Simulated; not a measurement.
Reaction (redistribution): `P[SiH2]CCl` + `CB(N)Br` → `ClC[SiH2]Br` + `CB(N)P`

Isolated molecules relaxed with PBE0-D4/def2-TZVP; ΔE leaves out vibrations. CCSD(T)/CBS is the MP2 limit (def2-TZVPP, def2-QZVPP) plus CCSD(T) − MP2 in def2-TZVPP, frozen cores. DFT in def2-TZVPP. For Br outer-core shells are correlated without core-valence functions, which leaves a few kJ/mol of doubt a bond. Scalar relativity is left out up to krypton. One conformer a species, not always the lowest.

`P[SiH2]CCl`:

Cartesian coordinates in Å:
```
P -0.763 -1.140 1.695
Si 0.804 -0.186 0.398
C 0.118 0.796 -1.062
Cl -0.806 -0.269 -2.155
H -1.513 -1.604 0.581
H -1.511 0.062 1.815
H 1.699 -1.248 -0.129
H 1.597 0.752 1.240
H -0.551 1.592 -0.735
H 0.924 1.243 -1.647
```

`CB(N)Br`:

Cartesian coordinates in Å:
```
C -0.651 -0.985 -0.227
B -0.086 0.466 -0.109
N 1.114 0.791 0.506
Br -1.112 1.945 -0.865
H -1.632 -1.054 0.251
H 0.003 -1.735 0.225
H -0.804 -1.252 -1.276
H 1.462 1.732 0.573
H 1.707 0.094 0.923
```

`ClC[SiH2]Br`:

```xyz
8

Cl   -0.907    0.367    2.011
C     0.319    0.577    0.739
Si   -0.024   -0.561   -0.713
Br   -1.922    0.026   -1.690
H     0.315    1.624    0.435
H     1.295    0.348    1.173
H     1.067   -0.420   -1.708
H    -0.143   -1.961   -0.249
```

`CB(N)P`:

```xyz
11

C    -0.084    1.433    0.158
B     0.161   -0.117    0.054
N     1.247   -0.622   -0.660
P    -0.978   -1.332    1.042
H    -0.217    1.751    1.196
H     0.725    2.028   -0.276
H    -1.009    1.705   -0.361
H     1.442   -1.602   -0.772
H     1.915   -0.024   -1.117
H    -0.984   -2.419    0.129
H    -2.218   -0.801    0.609
```

(1) Is it downhill or uphill in electronic energy at CCSD(T)/CBS, and by how much? (An estimate is asked.)

(2) What do these levels give: PBE-D4, B2PLYP, PBE, MP2/def2-TZVPP, SCS-MP2/def2-TZVPP, CCSD(T)/def2-TZVPP? (Estimate.)

Largest T1 diagnostic among the species: 0.013.

Results:

(1) Computed: Uphill: ΔE = +3.8 kJ/mol.

(2) The program gave: PBE-D4 8.0, B2PLYP 4.1, PBE 7.4, MP2/def2-TZVPP 6.2, SCS-MP2/def2-TZVPP 4.5, CCSD(T)/def2-TZVPP 6.7 kJ/mol.

In def2-TZVPP, CCSD(T) changes the Hartree–Fock value by +7.8 kJ/mol (the triples alone add +1.4 kJ/mol) and MP2 changes it by +7.3 kJ/mol.

Wall times of runs on species here (8 to 11 atoms): PBE-D4/def2-TZVPP single point (4 runs), 1.6 to 4.2 s each; PBE0-D4/def2-TZVPP single point (4 runs), 1.8 to 5 s each; MP2/def2-QZVPP single point (4 runs), 12 to 31 s each; PBE0-D4/def2-TZVP relaxation (4 runs), 18 to 44 s each; PBE0-D4/def2-TZVP vibrational analysis (3 runs), 79 s to 3.4 min each; CCSD(T)/def2-TZVPP single point (4 runs), 60 s to 7.6 min each. They ran on 2 to 4 threads of various AMD EPYC and Arm Neoverse processors. The hosts were shared with other jobs. The program was a development build.
